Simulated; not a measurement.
Results of a calculation; reference values are marked as such.
Coulomb parameter of the 6d shell of the seaborgium ion Sg2+ in the model configuration [Rn] 5f14 6d3 7s1, as a second difference U = [E(n + 0.5) + E(n - 0.5) - 2 E(n)] / (0.5)^2 with all orbitals relaxed. "Bare": the charge of the atom changes with n. "Screened": the 7s shell takes up the change at fixed total charge, which measures U(6d,6d) + U(7s,7s) - 2 U(6d,7s). Code: a radial shooting solver on a logarithmic mesh with Libxc functionals. Model: scalar-relativistic Kohn-Sham, PBEsol, spin-unpolarised, spherical densities, point nucleus.

[
 {"case": "start", "configuration": "[Rn] 5f14 6d3 7s1", "E - E(n) (eV)": "0.000"},
 {"case": "bare +0.5", "configuration": "[Rn] 5f14 6d3.5 7s1", "E - E(n) (eV)": "-8.886"},
 {"case": "bare -0.5", "configuration": "[Rn] 5f14 6d2.5 7s1", "E - E(n) (eV)": "11.349"},
 {"case": "screened +0.5", "configuration": "[Rn] 5f14 6d3.5 7s0.5", "E - E(n) (eV)": "0.893"},
 {"case": "screened -0.5", "configuration": "[Rn] 5f14 6d2.5 7s1.5", "E - E(n) (eV)": "-0.803"}
]

U(bare) = 9.853 eV, U(screened by 7s) = 0.363 eV, against the Slater integral F0(6d,6d) = 11.970 eV with frozen orbitals.

Timing: 5 timed runs behind this took 0.2 to 0.21 s of wall time each (median 0.21 s), on one thread (processor not recorded).
